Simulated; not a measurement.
Values are calculated unless marked as measured or tabulated.
Pa46+, 45 electrons, occupied as [Kr] 4d9.

Level of theory: scalar-relativistic Kohn-Sham, PBE, spin-polarised, spherical densities, finite nucleus; open shells are filled with parallel spins first (spin-orbit coupling, left out, can overturn this in heavy ions); Fermi nuclear charge, rms radius 5.6995 fm (a radial shooting solver on a logarithmic mesh with Libxc functionals).

Energy parts (Ry):
part                        energy
total                  -51604.8658
kinetic                 60801.0715
electron-nucleus      -123067.2008
Hartree                 11410.1619
exchange-correlation     -748.8984

Orbitals (lengths in bohr, moments of r in powers of bohr; <r^-3> diverges for s and p1/2; r(max) is where P^2 peaks):
| orbital | occ. | eigenvalue (Ry) | <r^-3> | r(max) |
|---|---|---|---|---|
| 1s up | 1 | -8453.874 | - | 0.008291 |
| 1s down | 1 | -8453.872 | - | 0.008291 |
| 2s up | 1 | -1701.992 | - | 0.04913 |
| 2s down | 1 | -1701.891 | - | 0.04913 |
| 2p up | 3 | -1446.180 | 45340 | 0.04185 |
| 2p down | 3 | -1446.094 | 45340 | 0.04184 |
| 3s up | 1 | -543.2308 | - | 0.1386 |
| 3s down | 1 | -543.1820 | - | 0.1386 |
| 3p up | 3 | -471.6367 | 11160 | 0.1409 |
| 3p down | 3 | -471.5826 | 11160 | 0.1409 |
| 3d up | 5 | -409.3104 | 1252 | 0.1150 |
| 3d down | 5 | -409.2264 | 1251 | 0.1150 |
| 4s up | 1 | -237.2313 | - | 0.2986 |
| 4s down | 1 | -237.0126 | - | 0.2986 |
| 4p up | 3 | -211.6419 | 3535 | 0.3142 |
| 4p down | 3 | -211.4284 | 3532 | 0.3142 |
| 4d up | 5 | -187.0991 | 386.4 | 0.3103 |
| 4d down | 4 | -186.8840 | 386.3 | 0.3103 |

The highest occupied level is 4d down at -2542.7 eV. The density falls to 0.001 e/bohr^3 at r = 0.91 bohr. Spin moment in Bohr magnetons: 1. The electron density at the nucleus is 6.294e+06 e/bohr^3 (large components only). For comparison, the ionisation energy in NIST's Atomic Spectra Database is 2550 eV (theoretical). In exact Kohn-Sham theory the highest level is minus the ionisation energy, but local and semilocal functionals leave it too shallow, through self-interaction and a potential that decays too fast; potentials with the right tail come closer. Summed over all electrons, <r^2> = 2.447 bohr^2, which gives a Langevin (diamagnetic) susceptibility term of -1.94 x 10^-6 cm^3/mol.

The calculation behind this took 0.2 s on one thread (processor not recorded).
